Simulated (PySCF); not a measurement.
# `C[C@H](Cl)Cc1cnsc1`: 4 charge schemes on one density

C6H8ClNS.
Geometry (GFN2-xTB, Å), atoms numbered from 1 in this order:
```
atom  x, y, z in Å
C1    -2.6005   -0.1381   -0.0162
C2    -1.1455   -0.2735    0.3924
Cl3   -0.9102    0.5317    1.9810
C4    -0.1928    0.3556   -0.6263
C5     1.2350    0.1733   -0.2239
C6     2.0216   -0.9669   -0.5104
N7     3.2381   -0.9641   -0.0389
S8     3.5373    0.4050    0.7947
C9     1.9753    1.0484    0.5233
H10   -2.8626    0.9097   -0.1420
H11   -2.7674   -0.6573   -0.9577
H12   -3.2506   -0.5695    0.7406
H13   -0.8835   -1.3225    0.5557
H14   -0.4204    1.4190   -0.7205
H15   -0.3642   -0.1259   -1.5919
H16    1.6935   -1.8153   -1.0870
H17    1.6901    2.0023    0.9172
```

Density: PBE0/pcSseg-1 (PySCF); schemes: Mulliken, IAO, Hirshfeld and ESP-fitted. Isolated species at its GFN2-xTB geometry (one conformer only).

Q: What partial charge does each atom carry?

A: In e:

| atom | environment | Mulliken | IAO | Hirshfeld | ESP-fitted |
| --- | --- | --- | --- | --- | --- |
| C1 | methyl carbon | -0.181 | -0.423 | -0.122 | -0.587 |
| C2 | sp3 C–Cl carbon | -0.316 | -0.069 | +0.019 | +0.194 |
| Cl3 | alkyl chlorine | -0.124 | -0.131 | -0.062 | -0.184 |
| C4 | benzylic-type carbon | -0.002 | -0.264 | -0.071 | -0.321 |
| C5 | substituted aromatic carbon | -0.316 | -0.059 | -0.030 | -0.023 |
| C6 | aromatic CH next to a ring nitrogen | +0.201 | -0.050 | -0.007 | +0.186 |
| N7 | pyridine-type nitrogen | -0.472 | -0.456 | -0.203 | -0.440 |
| S8 | ring sulfur | +0.418 | +0.518 | +0.171 | +0.220 |
| C9 | aromatic CH next to a ring sulfur | -0.222 | -0.323 | -0.084 | -0.300 |
| H10 | methyl hydrogen | +0.122 | +0.150 | +0.043 | +0.174 |
| H11 | methyl hydrogen | +0.119 | +0.146 | +0.049 | +0.179 |
| H12 | methyl hydrogen | +0.138 | +0.158 | +0.045 | +0.166 |
| H13 | methine hydrogen | +0.169 | +0.157 | +0.043 | +0.106 |
| H14 | methylene hydrogen | +0.137 | +0.153 | +0.045 | +0.153 |
| H15 | methylene hydrogen | +0.136 | +0.150 | +0.051 | +0.140 |
| H16 | aromatic hydrogen | +0.090 | +0.161 | +0.058 | +0.097 |
| H17 | aromatic hydrogen | +0.103 | +0.180 | +0.054 | +0.239 |

Mean size of the charges over all atoms: ESP-fitted 0.218 e, IAO 0.209 e, Mulliken 0.192 e, Hirshfeld 0.068 e. Each set sums to the total charge, 0, to within 0.001 e. The Mulliken scheme gives each basis function's population to the atom it is centred on and halves the overlap population of two atoms between them.

Lowest charge. The schemes don't all agree: Mulliken N7 (-0.472); IAO N7 (-0.456); Hirshfeld N7 (-0.203); ESP-fitted C1 (-0.587).

Highest charge. The schemes don't all agree: Mulliken S8 (+0.418); IAO S8 (+0.518); Hirshfeld S8 (+0.171); ESP-fitted H17 (+0.239).

Q: How closely do the schemes follow one another over all atoms?

A: Correlation coefficient and root-mean-square difference: IAO with Hirshfeld 0.97, 0.168 e; Hirshfeld with ESP-fitted 0.88, 0.184 e; IAO with ESP-fitted 0.88, 0.124 e; Mulliken with IAO 0.82, 0.144 e; Mulliken with Hirshfeld 0.82, 0.164 e; Mulliken with ESP-fitted 0.65, 0.202 e.

Q: How many electrons does the Mulliken scheme count on S8?

A: Z − q = 16 − (+0.418) = 15.582.

Q: Sum the charges by element, for elements with more than one atom.

A: 
```tsv
element	atoms	Mulliken	IAO	Hirshfeld	ESP-fitted
C	6	-0.836	-1.187	-0.296	-0.850
H	8	+1.013	+1.256	+0.389	+1.254
```

Cost: the PBE0/pcSseg-1 NMR shielding run behind this (17 atoms in its input) needed 73 s of wall time on one thread of Intel Xeon Platinum 8259CL, with a peak memory of 0.93 GiB. The host was shared, so the time is rough.
